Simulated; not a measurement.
Zn I, configuration [Ar] 3d10 4s2. Calculated with a radial shooting solver on a logarithmic mesh with Libxc functionals: scalar-relativistic Kohn-Sham, BLYP, spin-unpolarised, spherical densities, finite nucleus; Fermi nuclear charge, rms radius 3.9283 fm.

X-ray form factor f0, the Fourier transform of the density (f0(0) = 30):

sin(theta)/lambda (1/angstrom)  f0 (electrons)
0.05                                    29.420
0.1                                     27.954
0.15                                    26.106
0.2                                     24.200
0.25                                    22.351
0.3                                     20.585
0.4                                     17.335
0.5                                     14.539
0.6                                     12.259
0.8                                      9.151
1                                        7.441
1.25                                     6.269
1.5                                      5.464
2                                        4.055

The run behind this took 0.14 s (wall time) on one thread (processor not recorded).
